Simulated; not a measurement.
A set of 12 reactions (redistribution), with CCSD(T)/CBS values in kJ/mol:

```
                                                                                         reaction     ΔE
                            `C#[C][GeH2][CH3]` + `FC#C[SiH3]` → `[CH3][GeH2][C]#CF` + `C#C[SiH3]`    1.5
                              `[CH3][AlH][TeH]` + `CC[AsH]N` → `N[AsH][TeH]` + `C[CH2][AlH][CH3]`   60.7
         `C[O][Ga]([OH])[SH]` + `C=C[SiH](C)O[SiH3]` → `C[O][Ga]([SH])[O][SiH3]` + `C=C[SiH](C)O`    9.2
                                  `OC([SiH3])[AsH2]` + `F[SiH3]` → `[SiH3][AsH2]` + `OC(F)[SiH3]`  129.8
             `O=C[BH][GeH3]` + `[OH][Ge]([F])([Cl])[Cl]` → `O=CBCl` + `[OH][Ge]([F])([Cl])[GeH3]`  -68.9
                      `FB(Cl)Br` + `[SeH][SiH]1[NH][AlH]1` → `FB(Cl)[SeH]` + `Br[SiH]1[NH][AlH]1`  -25.8
      `[AlH2][O][SnH2][SiH3]` + `[AlH2][NH][SiH3]` → `[SiH3][NH][SnH2][SiH3]` + `[AlH2][O][AlH2]`  -29.5
                        `[Cl][InH][SeH]` + `Cl[SiH2][SeH]` → `[SeH][SiH2][SeH]` + `[Cl][InH][Cl]`   23.9
`O[SiH2]O[SiH](O)O` + `C=C[Si@@H](O)O[Si@@H](C)O` → `C=C[SiH](O)O[SiH2]O` + `C[SiH](O)O[SiH](O)O`   -1.9
                                      `[Cl][GeH2][SeH]` + `[SnH4]` → `[GeH3][SeH]` + `[Cl][SnH3]`  -24.9
                       `[OH][AlH][SbH][Cl]` + `CB(F)C=O` → `C[B](F)[SbH][Cl]` + `O=[CH][AlH][OH]`   61.0
              `[SiH3]B1C[SiH2]1` + `[NH2][Al]1[CH2][O]1` → `NB1C[SiH2]1` + `[SiH3][Al]1[CH2][O]1`  -54.8
```

Gas-phase electronic energies from the program, PBE0-D4/def2-TZVP geometries. CCSD(T)/CBS adds triple-zeta CCSD(T) − MP2 to the extrapolated MP2 energy (def2 sets, frozen cores). This one scheme is used for every species. DFT in def2-TZVPP. B3LYP here is the variant with VWN-RPA as its local correlation; programs differ in this. def2 core potentials past Kr. For As, Br, Ga, Ge, In, Sb, Se, Sn, Te outer-core shells are correlated without core-valence functions, which leaves a few kJ/mol of doubt a bond. Scalar relativity is left out up to krypton. One conformer a species, not always the lowest.

Question: Give the mean, mean absolute and largest difference (level minus CCSD(T)/CBS, kJ/mol) for: PBE-D4, PBE0-D4, B3LYP-D4, ωB97M-V, B2PLYP, r2SCAN, MP2/def2-TZVPP, SCS-MP2/def2-TZVPP, CCSD(T)/def2-TZVPP, HF/def2-QZVPP, MP2/def2-QZVPP, HF/CBS(def2), MP2/CBS(def2), CCSD/CBS(def2). (An estimate is asked.)

Answer: the program gave:
```csv
level,mean,mean absolute,largest
PBE-D4,-3.8,7.2,-28.4
PBE0-D4,-3.1,5.4,-22.9
B3LYP-D4,-3.2,4.4,-16.3
ωB97M-V,-1.8,2.9,-11.8
B2PLYP,-1.4,2.6,-7.1
r2SCAN,-1.6,5.1,-18.3
MP2/def2-TZVPP,2.6,3.4,10.2
SCS-MP2/def2-TZVPP,1.6,2.6,7.8
CCSD(T)/def2-TZVPP,0.6,2.4,8.8
HF/def2-QZVPP,-2.5,4.3,-14.4
MP2/def2-QZVPP,2.2,2.9,12.9
HF/CBS(def2),-2.5,4.2,-14.2
MP2/CBS(def2),1.9,2.7,13.0
CCSD/CBS(def2),-0.5,1.0,-3.1
```

The largest T1 diagnostic in the set is 0.018, for `O=C[BH][GeH3]` (customary mark 0.02).

CCSD(T)/CBS is a level of theory with its own doubt, and the functionals carry their triple-zeta basis error, so these figures describe this set and don't rank the functionals.

Wall times of runs on species here (4 to 18 atoms): PBE-D4/def2-TZVPP single point (48 runs), 0.65 to 16 s each on 2 to 4 threads, plus one NVIDIA H100 GPU for 6 of the runs; B3LYP-D4/def2-TZVPP single point (48 runs), 0.8 to 14 s each on 2 to 4 threads, plus one NVIDIA H100 GPU for 6 of the runs; wB97M-V/def2-TZVPP single point (48 runs), 2.7 to 31 s each on 2 to 4 threads, plus one NVIDIA H100 GPU for 6 of the runs; CCSD(T)/def2-QZVPP single point (4 runs), 3.9 to 32 s each on 2 threads, plus one NVIDIA H100 GPU for 3 of the runs; PBE0-D4/def2-TZVP relaxation (48 runs), 2.6 s to 4.9 min each on 2 to 4 threads, plus one NVIDIA H100 GPU for 8 of the runs; PBE0-D4/def2-TZVP vibrational analysis (39 runs), 7.5 s to 7.6 min each on 2 to 4 threads, plus one NVIDIA H100 GPU for 2 of the runs. They ran on various AMD EPYC, Arm Neoverse and Intel Xeon processors (where recorded). Some hosts and some GPUs were shared, and the program was a development build.
